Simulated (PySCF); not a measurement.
Ranking problems on computed properties.

All species are isolated and taken at one optimised geometry, non-relativistic unless stated. Electronic properties by PySCF.

The conformers computed, where there is a choice (atom-mapped SMILES and torsion angles):
- `[CH:1]#[C:2][C@@H:3]1[C:4]([F:5])=[CH:6][C@@H:7]1[CH2:8][CH3:9]`: C6–C7–C8–C9 75°
- `[CH:1]#[C:2][Si@:3]([NH2:4])([CH2:5][CH3:6])[CH2:7][SiH3:8]`: C2–Si3–C5–C6 -173°, C2–Si3–C7–Si8 65°, H–N4–Si3–C2 -70°, H–N4–Si3–C2 69°
- `[F:1][CH2:2]/[CH:3]=[CH:4]\[C:5]#[C:6][CH:7]1[CH2:8][CH2:9]1`: F1–C2–C3–C4 -145°
- `[CH3:1][CH2:2][CH2:3][Si@@:4]([CH3:5])([SiH3:6])[C:7]#[N:8]`: C1–C2–C3–Si4 179°, C2–C3–Si4–C5 54°
- `[CH3:1][O:2][SiH2:3][CH2:4][C:5](=[C:6]=[O:7])[O:8][CH3:9]`: C1–O2–Si3–C4 -179°, O2–Si3–C4–C5 -57°, Si3–C4–C5–C6 133°, C4–C5–O8–C9 170°
- `[SiH3:1][CH2:2][C@H:3]1[CH2:4][CH2:5][Si:6]1([PH2:7])[PH2:8]`: Si1–C2–C3–C4 -177°, H–P7–Si6–C5 -123°, H–P7–Si6–C5 -31°, H–P8–Si6–C5 -88°, H–P8–Si6–C5 179°
- `[CH3:1][C:2]1=[CH:3][C@@H:4]2[CH:5]=[C:6]([CH2:7][F:8])[C@H:9]12`: C5–C6–C7–F8 2°
- `[CH2:1]=[CH:2][N:3]([SiH2:4][SiH3:5])[C:6](=[CH2:7])[CH3:8]`: C1–C2–N3–Si4 -173°, C2–N3–Si4–Si5 -148°, C2–N3–C6–C7 69°
- `[H]/[N:3]=[C:2](\[CH3:1])[C:4]([F:5])[CH2:6][F:7]`: C1–C2–C4–F5 0°, C2–C4–C6–F7 180°

The conformers of `CN[C@@H]1C=CC[SiH2][SiH2]1` aren't listed.

Question: Rank by dipole moment, lowest first (PBE0/pcSseg-1 at GFN2-xTB geometries).
A. `C(#C/C=C\CF)C1CC1`
B. `[SiH3]C[Si@](C#C)(CC)N`
C. `CCC[Si@@](C)([SiH3])C#N`
D. `C#C[C@@H]1C(F)=C[C@@H]1CC`

Answer: B (1.44 D), D (1.74 D), A (2.45 D), C (4.06 D).

Q: Give the two extremes of that set in atomic units.

A: `C#C[Si@](N)(CC)C[SiH3]`: 0.56 au; `CCC[Si@@](C)([SiH3])C#N`: 1.60 au.

Question: Rank by HOMO energy, lowest first (PBE0/pcSseg-1 at GFN2-xTB geometries).
A. `FC/C=C\C#CC1CC1`
B. `C#C[C@@H]1C(F)=C[C@@H]1CC`
C. `[SiH3]C[C@H]1CC[Si]1(P)P`
D. `CN[C@@H]1C=CC[SiH2][SiH2]1`
E. `CC1=C[C@@H]2C=C(CF)[C@H]12`
F. `CO[SiH2]CC(=C=O)OC`
G. `C(CC)[Si@@](C)([SiH3])C#N`

Answer: G (-8.38 eV), B (-7.39 eV), C (-7.12 eV), E (-6.73 eV), A (-6.61 eV), D (-6.19 eV), F (-5.75 eV).

Question: Rank by HOMO–LUMO gap, lowest first (PBE0/pcSseg-1 at GFN2-xTB geometries).
A. `CN[C@@H]1C=CC[SiH2][SiH2]1`
B. `FC/C=C\C#CC1CC1`
C. `C=CN([SiH2][SiH3])C(=C)C`
D. `CCC[Si@@](C)([SiH3])C#N`

Answer: C (5.63 eV), B (5.76 eV), A (6.21 eV), D (7.87 eV).

Q: By how much do the two ends of that ranking differ?

A: By 2.24 eV, between `CCC[Si@@](C)([SiH3])C#N` and `C=CN([SiH2][SiH3])C(=C)C`.

Question: Rank by smallest rotational constant, highest first (GFN2-xTB).
A. `[H]/N=C(\C)[C](F)CF` [radical]
B. `CO[SiH2]CC(=C=O)OC`
C. `[SiH3]C[C@H]1CC[Si]1(P)P`
D. `C#C[C@@H]1C(F)=C[C@@H]1CC`
E. `FC/C=C\C#CC1CC1`

Answer: A (1.332 GHz), D (0.903 GHz), B (0.770 GHz), C (0.653 GHz), E (0.590 GHz).

Q: Give the two extremes of that set in cm⁻¹.

A: `FC/C=C\C#CC1CC1`: 0.0197 cm⁻¹; `[H]/N=C(\C)[C](F)CF` [doublet state]: 0.0444 cm⁻¹.

Run times: 10 timed runs behind this (inputs of 13 to 22 atoms) needed 43 s to 2 min of wall time each (median 76 s), on one thread of various Arm Neoverse and Intel Xeon processors. The hosts were shared with other jobs, which can slow a run.
